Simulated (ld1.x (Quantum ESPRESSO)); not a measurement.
# radium (Ra), TM: configuration errors across variants

| Quantity | Value |
| --- | --- |
| Element | Ra (Z = 88) |
| Generator | ld1.x (Quantum ESPRESSO) 7.5 |
| Type | norm-conserving Troullier–Martins (Kleinman–Bylander form) |
| Functional | PBE |
| Relativity | fully relativistic |
| Frozen core | [Rn] |
| Valence charge | 2 |
| Reference configuration | 6d0 7s1 7p0 (charge +1) |
| Partial waves | 7s (bound): rc 3.65 bohr; 7p (bound, empty): rc 3.80 bohr; 6d (bound, empty): rc 3.55 bohr |
| Local potential | all-electron potential smoothed inside 3.20 bohr (lloc = -1) |
| Core correction | none |

Open shells are filled in proportion to 2j + 1 (rel_dist='average').

All-electron excitation energies from the reference (eV): (1) 6d0 7s2 7p0 -5.442; (2) 6d0 7s1.5 7p0 -3.273; (3) 6d0 7s1 7p1 -3.140; (4) 6d0.5 7s1.5 7p0 -4.453; (5) 6d1 7s0 7p0 1.643.

Tests that are not counted but printed errors over 1 eV. “wave 7p (bound): rc 3.80 bohr becomes 7p (bound): rc 2.64 bohr”: 6d0 7s0 7p2 (solver errors, printed error -6.2 eV); 6d0 7s1 7p1 (solver errors, printed error -1.5 eV); 1 more. “core correction a·sin(br)/r model core inside 3.78 bohr”: 6d0 7s1 7p1 (pseudo-atom not self-consistent, printed error +2.7 eV).

5 further variants failed, have other tests or another functional or relativity, and are left out.

A true bound ghost makes a file unfit for plane-wave use even where its test errors are small: the radial tests pick states by their node count and pass the ghost by. Where a test does run into it, the solver fails or the error is huge.

Errors AE − PS in meV (a dash: test not solved or not reliable):

| change | (1) | (2) | (3) | (4) | (5) | bound ghosts |
| --- | --- | --- | --- | --- | --- | --- |
| base | +33 | +14 | +45 | +93 | +262 | s, p3/2, p1/2 |
| wave 6d (bound): rc 3.55 bohr becomes 6d (bound): rc 3.34 bohr | +33 | +14 | +45 | +93 | +262 | s, p3/2, p1/2 |
| wave 7p (bound): rc 3.80 bohr becomes 7p (bound): rc 2.64 bohr | +33 | +14 | – | +93 | +262 | p1/2, s, p3/2 |
| core correction a·sin(br)/r model core inside 3.78 bohr | -10 | -2.8 | – | -13 | +15 | s, p3/2, p1/2 |
| all radii scaled by about 1.19 (s 4.36, p 4.54, d 4.24 bohr); local potential all-electron potential smoothed inside 3.82 bohr (lloc = -1) | +30 | +13 | +23 | +91 | +248 | s |

Task: Give the same row for: local potential all-electron potential smoothed inside 3.84 bohr (lloc = -1).

Result: +31, +13, +43, +93, +259; bound ghosts: p1/2, s, p3/2.

Run times: 6 timed runs behind this took 4 to 6.9 s of wall time each (median 4.4 s), on one thread (processor not recorded).
